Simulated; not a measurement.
TiCp2Me(OMe) (C12H16OTi). Total charge 0; singlet. Geometry r2SCAN-D4/def2-SVP.

```xyz
30

Ti   -0.074   -0.089   -0.046
C     0.406    1.379   -1.889
C     1.538    1.402   -1.045
C     1.153    1.987    0.192
C    -0.217    2.323    0.110
C    -0.691    1.929   -1.165
H     0.373    1.000   -2.910
H     2.534    1.037   -1.296
H     1.794    2.113    1.065
H    -0.825    2.747    0.909
H    -1.708    2.061   -1.533
C    -1.216   -2.200    0.177
C    -0.245   -2.377   -0.839
C    -0.597   -1.547   -1.935
C    -1.785   -0.854   -1.590
C    -2.163   -1.251   -0.281
H    -1.191   -2.645    1.171
H     0.616   -3.041   -0.794
H    -0.045   -1.459   -2.870
H    -2.317   -0.143   -2.221
H    -3.007   -0.864    0.289
C     1.833   -1.005    0.427
H     1.627   -1.880    1.065
H     2.432   -0.287    1.011
H     2.434   -1.334   -0.436
O    -0.482    0.008    1.727
C    -0.124    0.619    2.914
H     0.815    0.184    3.311
H    -0.910    0.477    3.681
H     0.041    1.712    2.802
```

The 6-31G sets use Cartesian d functions. Single mean-field runs in def2-TZVP are fitted with def2-universal-jkfit. The restricted singlet is unstable towards broken spin symmetry in Hartree–Fock (as tested in another run); at HF/6-31G, PBE-D4/def2-SVP, PBE0-D4/def2-SVP, PBE0-D4/def2-TZVP this wasn't settled.

(1) Estimate the orbital energies around the gap (eV) with HF/6-31G, PBE-D4/def2-SVP, PBE-D4/def2-TZVP, PBE0-D4/def2-SVP, PBE0-D4/def2-TZVP.

Results:

(1) 
```json
{"orbital": "HOMO−9", "HF/6-31G": "-14.23", "PBE-D4/def2-SVP": "-8.97", "PBE-D4/def2-TZVP": "-9.02", "PBE0-D4/def2-SVP": "-10.56", "PBE0-D4/def2-TZVP": "-10.55"}
{"orbital": "HOMO−8", "HF/6-31G": "-13.91", "PBE-D4/def2-SVP": "-8.54", "PBE-D4/def2-TZVP": "-8.64", "PBE0-D4/def2-SVP": "-10.11", "PBE0-D4/def2-TZVP": "-10.16"}
{"orbital": "HOMO−7", "HF/6-31G": "-13.57", "PBE-D4/def2-SVP": "-8.42", "PBE-D4/def2-TZVP": "-8.52", "PBE0-D4/def2-SVP": "-9.97", "PBE0-D4/def2-TZVP": "-10.01"}
{"orbital": "HOMO−6", "HF/6-31G": "-11.75", "PBE-D4/def2-SVP": "-6.84", "PBE-D4/def2-TZVP": "-6.93", "PBE0-D4/def2-SVP": "-8.25", "PBE0-D4/def2-TZVP": "-8.30"}
{"orbital": "HOMO−5", "HF/6-31G": "-11.34", "PBE-D4/def2-SVP": "-6.61", "PBE-D4/def2-TZVP": "-6.70", "PBE0-D4/def2-SVP": "-7.91", "PBE0-D4/def2-TZVP": "-7.97"}
{"orbital": "HOMO−4", "HF/6-31G": "-10.00", "PBE-D4/def2-SVP": "-6.35", "PBE-D4/def2-TZVP": "-6.42", "PBE0-D4/def2-SVP": "-7.53", "PBE0-D4/def2-TZVP": "-7.54"}
{"orbital": "HOMO−3", "HF/6-31G": "-9.73", "PBE-D4/def2-SVP": "-5.93", "PBE-D4/def2-TZVP": "-6.01", "PBE0-D4/def2-SVP": "-7.05", "PBE0-D4/def2-TZVP": "-7.07"}
{"orbital": "HOMO−2", "HF/6-31G": "-9.22", "PBE-D4/def2-SVP": "-5.75", "PBE-D4/def2-TZVP": "-5.81", "PBE0-D4/def2-SVP": "-6.85", "PBE0-D4/def2-TZVP": "-6.87"}
{"orbital": "HOMO−1", "HF/6-31G": "-8.91", "PBE-D4/def2-SVP": "-5.45", "PBE-D4/def2-TZVP": "-5.54", "PBE0-D4/def2-SVP": "-6.78", "PBE0-D4/def2-TZVP": "-6.80"}
{"orbital": "HOMO", "HF/6-31G": "-8.12", "PBE-D4/def2-SVP": "-5.11", "PBE-D4/def2-TZVP": "-5.19", "PBE0-D4/def2-SVP": "-6.17", "PBE0-D4/def2-TZVP": "-6.19"}
{"orbital": "LUMO", "HF/6-31G": "3.16", "PBE-D4/def2-SVP": "-2.10", "PBE-D4/def2-TZVP": "-2.19", "PBE0-D4/def2-SVP": "-1.07", "PBE0-D4/def2-TZVP": "-1.12"}
{"orbital": "LUMO+1", "HF/6-31G": "3.27", "PBE-D4/def2-SVP": "-1.39", "PBE-D4/def2-TZVP": "-1.47", "PBE0-D4/def2-SVP": "-0.39", "PBE0-D4/def2-TZVP": "-0.41"}
{"orbital": "LUMO+2", "HF/6-31G": "3.48", "PBE-D4/def2-SVP": "-1.19", "PBE-D4/def2-TZVP": "-1.27", "PBE0-D4/def2-SVP": "-0.22", "PBE0-D4/def2-TZVP": "-0.24"}
{"orbital": "LUMO+3", "HF/6-31G": "3.53", "PBE-D4/def2-SVP": "-0.78", "PBE-D4/def2-TZVP": "-0.90", "PBE0-D4/def2-SVP": "0.17", "PBE0-D4/def2-TZVP": "0.09"}
{"orbital": "LUMO+4", "HF/6-31G": "3.65", "PBE-D4/def2-SVP": "-0.57", "PBE-D4/def2-TZVP": "-0.73", "PBE0-D4/def2-SVP": "0.26", "PBE0-D4/def2-TZVP": "0.13"}
{"orbital": "LUMO+5", "HF/6-31G": "3.91", "PBE-D4/def2-SVP": "-0.10", "PBE-D4/def2-TZVP": "-0.24", "PBE0-D4/def2-SVP": "0.57", "PBE0-D4/def2-TZVP": "0.46"}
```

Run times: 5 timed runs behind this (inputs of 30 atoms) needed 6 to 9 s of wall time each (median 7 s), on one NVIDIA H100 GPU, with 2 threads of AMD EPYC 7R13. Among them: PBE0-D4/def2-TZVP single point, 6 s; PBE0-D4/def2-SVP single point, 7 s; PBE-D4/def2-SVP single point, 8 s; PBE-D4/def2-TZVP single point, 9 s. Launch command: `dft run in.yaml --threads 2 --pin off --events-out ev --progress --plain --max-ram 32768MiB --backend cuda --devices 0, --max-vram 18GiB`. Each time covers all that its run computed. The hosts and some GPUs were shared with other jobs. The program was a development build.
